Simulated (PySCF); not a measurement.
## Polarisability and C₆ of Bh⁶⁸⁺ (bohrium, charge +68)

[Kr] 4d3, high-spin 4F determinant. Calculation: PySCF 2.14, in an uncontracted even-tempered set (17 s from 12 bohr⁻², ratio 2.5; 14 p from 15 bohr⁻², ratio 2.5; 8 d from 15 bohr⁻², ratio 2.5; 4 f from 64 bohr⁻², ratio 2.7; 3 g from 97 bohr⁻², ratio 2.7); the spin-free X2C one-electron Hamiltonian (Gaussian nucleus). Coupled (time-dependent) response in atomic units; α is the mean over directions.

| method | mean α (bohr³) | C₆ (like pair) | S(−4) |
| --- | --- | --- | --- |
| UHF | 0.005890 | 0.0007857 | 9.536e-06 |

S(−4) is the Cauchy moment in α(ω) = α(0) + S(−4) ω² + …

Spin-orbit coupling is absent.

α(iu) at UHF:

```
u (hartree)  α(iu) (bohr³)
          0       0.005890
       3.00       0.005806
       6.00       0.005569
       12.0       0.004819
       18.0       0.003994
       24.0       0.003287
       30.0       0.002734
       45.0       0.001862
       60.0       0.001391
       90.0      0.0009141
        150      0.0005265
```

For an ion, C₆ is the dispersion term alone; charge-induced terms of lower order in 1/R come first.

Spin-orbit coupling is strong in this species (close to jj coupling), so the high-spin LS determinant is a model state, not a physical level.
